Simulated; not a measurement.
Task: These are the eigenvalues of the occupied orbitals of an atom or ion with whole-number occupations (eV). Calculated with a radial shooting solver on a logarithmic mesh with Libxc functionals: scalar-relativistic Kohn-Sham, PBE, spin-polarised, spherical densities, point nucleus.

orbital  eigenvalue
1s up     -98662.33
1s down   -98662.31
2s up     -17973.45
2s down   -17973.44
2p up     -15234.81
2p down   -15234.79
3s up     -4415.112
3s down   -4415.099
3p up     -3641.093
3p down   -3641.077
3d up     -2901.446
3d down   -2901.432
4s up     -1059.778
4s down   -1059.755
4p up     -806.4747
4p down   -806.4507
4d up     -528.7717
4d down   -528.7448
4f up     -226.1104
4f down   -226.0805
5s up     -211.0788
5s down   -211.0146
5p up     -137.2034
5p down   -137.1423
5d up      -55.6810
5d down    -55.5582
6s up      -31.0548
6s down    -30.4683
6p up      -16.2539
6p down    -15.5928

Which element is it, and in what charge state? The configuration may be excited. Open shells, if any, are filled with parallel spins first.

Result: Z = 86, radon, charge +1: Rn+ in [Hg] 6p5. The list shows which subshells hold electrons but not how many an open one holds; the 1s level, -3625.8 hartree, gives Z - s = 85.2 by -(Z - s)^2/2, which with screening and relativity narrows Z to a few neighbours, and the depths of the outer levels then fix element, charge and occupations together.

The run behind this took 0.31 s on one thread of Arm Neoverse V2. The host was shared with other jobs, which can slow a run.
